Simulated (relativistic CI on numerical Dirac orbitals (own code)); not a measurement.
## Energy levels of Ds XLI

These numbers are calculated, not measured: Dirac-Coulomb-Breit CI, separate exchange-only KLI orbitals for each configuration, QED by a radiative potential, unscaled Slater integrals (own radial code, finite nucleus).

CI space (outside the closed core [Kr] 4d10 4f14): 5s2 5p6 5d2, 5s2 5p6 5d 5f, 5s2 5p5 5d3, 5s2 5p6 5d 5g, 5s2 5p6 5d 6s, 5s2 5p5 5d2 5f, 5s 5p6 5d3, 5s2 5p6 5f 6s, 5s2 5p6 5d 6p, 5s2 5p5 5d2 5g, 5s 5p6 5d2 5f, 5s2 5p6 5f 5g, 5s2 5p6 6s 6p, 5s2 5p6 5d 6d, 5s2 5p5 5d2 6s, 5s 5p6 5d2 5g, 5s2 5p6 5g 6p, 5s2 5p6 5d 6f, 5s2 5p5 5d2 6p, 5s2 5p6 5d 7s, 5s2 5p6 5f2, 5s2 5p5 5f3, 5s2 5p6 5g2, 5s2 5p5 5f 5g2, 5s2 5p6 6s2, 5s2 5p5 5f 6s2, 5p6 5d4, 5p5 5d5, 5p5 5d4 5f, 5s2 5p6 5f 6p, 5s2 5p5 5f2 6p, 5s2 5p6 5g 6s, 5s2 5p5 5f 5g 6s, 5s2 5p6 6p2, 5s2 5p5 5f 6p2. Double excitations out of closed p, d and f shells are left out; levels of such configurations are missing from the list, as are those of other unlisted configurations, and high levels can miss mixing partners. These lack a partner that the ground configuration has and come out too high: 5s2 5p5 5d2 5g, 5s 5p6 5d2 5f, 5s2 5p5 5d2 6s, 5s 5p6 5d2 5g, 5s2 5p5 5d2 6p.

The lowest level is 5s2 5p6 5d2 3F_2, with 71 % of that term; Hund's rules for 5s2 5p6 5d2 give 3F with J = 2, in agreement.

```csv
No.,Configuration,Term,J,E (cm⁻¹),%,Next component (%),jj configuration (%)
1,5s2 5p6 5d2,3F,2,0,71,25 1D,5d3/2^2 (99)
2,5s2 5p6 5d2,3P,0,59478,67,33 1S,5d3/2^2 (99)
3,5s2 5p6 5d2,3F,3,287754,99,,5d3/2 5d5/2 (99)
4,5s2 5p6 5d2,3P,2,313662,50,27 1D,5d3/2 5d5/2 (99)
5,5s2 5p6 5d2,3P,1,323090,99,,5d3/2 5d5/2 (99)
6,5s2 5p6 5d2,1G,4,324642,74,26 3F,5d3/2 5d5/2 (99)
7,5s2 5p6 5d2,3F,4,596701,74,26 1G,5d5/2^2 (99)
8,5s2 5p6 5d2,1D,2,617740,47,46 3P,5d5/2^2 (99)
9,5s2 5p6 5d2,1S,0,681721,67,33 3P,5d5/2^2 (99)
10,5p5 5d3(2D),3D°,2,1295509,28,18 5F°,5p3/2^3 5d3/2^3 (98)
11,5p5 5d3(4F),5D°,1,1312654,26,22 3P°,5p3/2^3 5d3/2^3 (95)
12,5p5 5d3(2D),3P°,0,1318574,47,46 5D°,5p3/2^3 5d3/2^3 (98)
13,5p5 5d3(2D),3F°,3,1330076,25,18 3G°,5p3/2^3 5d3/2^3 (98)
14,5p5 5d3(4F),5F°,3,1551921,37,24 5D°,5p3/2^3 5d3/2^2 5d5/2 (98)
15,5p5 5d3(4P),5S°,2,1568971,27,22 3P°,5p3/2^3 5d3/2^2 5d5/2 (98)
16,5p5 5d3(4F),5G°,4,1571564,30,22 5F°,5p3/2^3 5d3/2^2 5d5/2 (98)
17,5p5 5d3(4F),5D°,2,1587272,37,36 3F°,5p3/2^3 5d3/2^2 5d5/2 (97)
18,5p5 5d3(4F),5D°,1,1590250,40,34 3D°,5p3/2^3 5d3/2^2 5d5/2 (98)
19,5p5 5d3(2F),3G°,5,1597811,33,32 3H°,5p3/2^3 5d3/2^2 5d5/2 (97)
20,5p5 5d3(4F),5D°,0,1598019,39,38 3P°,5p3/2^3 5d3/2^2 5d5/2 (96)
21,5p5 5d3(4F),3G°,3,1600466,44,23 3F°,5p3/2^3 5d3/2^2 5d5/2 (97)
22,5p5 5d3(2G),3F°,4,1600890,30,20 3H°,5p3/2^3 5d3/2^2 5d5/2 (98)
23,5p5 5d3(2G),3H°,6,1602821,43,25 3I°,5p3/2^3 5d3/2^2 5d5/2 (99)
24,5p5 5d3(4F),3G°,4,1624131,32,23 3F°,5p3/2^3 5d3/2^2 5d5/2 (99)
25,5p5 5d3(4P),3D°,2,1627646,32,24 1D°,5p3/2^3 5d3/2^2 5d5/2 (98)
26,5p5 5d3(2P),3S°,1,1627812,33,26 3P°,5p3/2^3 5d3/2^2 5d5/2 (98)
27,5p5 5d3(4F),3G°,3,1632956,26,21 3F°,5p3/2^3 5d3/2^2 5d5/2 (97)
28,5p5 5d3(2G),3G°,5,1653902,31,31 1H°,5p3/2^3 5d3/2^2 5d5/2 (99)
29,5p5 5d3(2D),3F°,4,1673618,38,20 3G°,5p3/2^3 5d3/2^2 5d5/2 (97)
30,5p5 5d3(2D),3P°,2,1684434,33,21 3D°,5p3/2^3 5d3/2^2 5d5/2 (97)
31,5p5 5d3(2H),3G°,3,1692755,51,20 1F°,5p3/2^3 5d3/2^2 5d5/2 (78)
32,5p5 5d3(2D),3D°,3,1718223,42,16 3F°,5p3/2^3 5d3/2^2 5d5/2 (95)
33,5p5 5d3(2G),3F°,2,1727412,42,18 1D°,5p3/2^3 5d3/2^2 5d5/2 (81)
34,5p5 5d3(4P),3D°,1,1761355,37,18 5F°,5p3/2^3 5d3/2^2 5d5/2 (95)
35,5p5 5d3(2F),3D°,1,1778749,39,24 1P°,5p3/2^3 5d3/2^2 5d5/2 (75)
36,5p5 5d3(4F),5F°,4,1845119,28,27 5D°,5p3/2^3 5d3/2 5d5/2^2 (98)
37,5p5 5d3(2D),3D°,2,1860153,29,22 3F°,5p3/2^3 5d3/2 5d5/2^2 (97)
38,5p5 5d3(4F),5G°,5,1863488,44,23 5F°,5p3/2^3 5d3/2 5d5/2^2 (97)
39,5p5 5d3(4F),5G°,6,1878605,49,24 3I°,5p3/2^3 5d3/2 5d5/2^2 (98)
40,5p5 5d3(4P),5D°,3,1888573,21,17 3G°,5p3/2^3 5d3/2 5d5/2^2 (92)
41,5p5 5d3(2P),3D°,2,1889181,33,11 5D°,5p3/2^3 5d3/2 5d5/2^2 (93)
42,5p5 5d3(2D),3P°,1,1893605,62,18 5D°,5p3/2^3 5d3/2 5d5/2^2 (98)
43,5p5 5d3(4F),3G°,4,1894036,36,17 5D°,5p3/2^3 5d3/2 5d5/2^2 (91)
44,5p5 5d3(2H),3I°,7,1899879,100,,5p3/2^3 5d3/2 5d5/2^2 (100)
45,5p5 5d3(4F),3G°,5,1900782,38,34 3H°,5p3/2^3 5d3/2 5d5/2^2 (97)
```

Energies count from the lowest computed level; ° marks odd parity. Percentages are summed over parent terms; the parents shown are those of the largest component, closed shells are left out there. Filled j subshells are mostly left out of the jj labels.

The mean weight of the leading LS term, summed over parents, in these 45 levels is 45 %, and that of the leading jj configuration (from the same eigenvectors) 96 %, so jj coupling describes them better and the LS labels are nominal.

At this charge energies of transitions that change n are usually good to better than 1 %, and those within a shell (Δn = 0) to a few per cent. Terms inside the open d or f shell come out 10 to 20 % too wide with unscaled integrals.

LS names give the leading component of a level, which can be under half, so a name can repeat, a term be missing and a line seem to break the LS rules.

The run behind this took 12 s of wall time on one thread of Intel Xeon Platinum 8375C (Ice Lake). The host was shared, so the time is rough.
